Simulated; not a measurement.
Species: At2+. Configuration: [Hg] 6p2.5 7p0.5 (fractional occupations, a model configuration). All-electron calculation, Dirac Kohn-Sham, PBE, spin-unpolarised, spherical densities, finite nucleus; open shells fill j = l - 1/2 first; Fermi nuclear charge, rms radius 5.5391 fm. Program: a radial shooting solver on a logarithmic mesh with Libxc functionals.

Normalised radial functions P(r) = r R(r) (large component), r in bohr:

```
   r/bohr * 7p3/2 (the largest magnitude, 0.512, reaches the edge; | marks zero)
0.0008171                             *
 0.001134                             *
 0.001562                             *
 0.002168                             *
  0.00301                             *
 0.004179                             *
 0.005801                             *
 0.007988                             |*
  0.01109                             |*
  0.01539                             | *
  0.02137                             | *
  0.02967                             |  *
  0.04085                             |  *
  0.05671                             |*
  0.07873                            *|
   0.1093                         *   |
   0.1505                          *  |
   0.2089                             |*
     0.29                             |     *
   0.4026                             |  *
   0.5589                        *    |
   0.7697                    *        |
    1.068                             *
    1.483                             |           *
    2.059                             |             *
    2.858                             *
    3.936         *                   |
    5.464  *                          |
    7.585             *               |
    10.53                         *   |
    14.62                             *
```

7p3/2 (empty): eigenvalue -8.632 eV, 5 radial nodes at r = 0.0687, 0.194, 0.455, 1.07, 2.84 bohr, <r> = 5.51 bohr, 90 % of the charge inside 7.76 bohr.

Time and hardware: the run behind this took 0.22 s on one thread of Intel Xeon Platinum 8488C. The host was shared, so the time is rough.
